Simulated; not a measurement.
System: V, charge 0, quartet.

Quantity: sextet-quartet gap (V (sextet) against V (quartet), E(sextet) - E(quartet)), in eV. Radicals and triplets start from unrestricted determinants; spin-orbit coupling is neglected. The -DK rows use spin-free X2C, correlate 3s3p of the metal (1s2s2p frozen) and give its partners the cc-pVXZ-DK valence sets. CBS(X,Y): correlation extrapolated as X^-3, Hartree-Fock from the larger set. A bracket is a step between two methods taken in the basis named. The functionals are non-relativistic, so their differences from the -DK rows include any scalar relativity. Open-shell metal atoms are single determinants of the lowest configuration found, not pure terms.

CCSD(T)/CBS(cc-pwCVTZ-DK,cc-pwCVQZ-DK) + [CCSDT(Q) - CCSD(T)]/cc-pwCVTZ-DK gives 0.26 eV.

Task: What does PBE/def2-TZVPD give here, and how do the other levels compare?

Result: PBE gives -0.63 eV, 0.89 eV below it. Its quartet is a broken-symmetry determinant with strong spin contamination (<S²> about 4.3, well above a pure quartet's value), so this isn't a gap between pure spin states. Differences of the others: r2SCAN/def2-TZVPD -0.92; PBE0/def2-TZVPD -0.81; wB97M-V/def2-TZVPD -0.30; CCSD(T)/CBS(cc-pwCVTZ-DK,cc-pwCVQZ-DK) -0.02 eV.
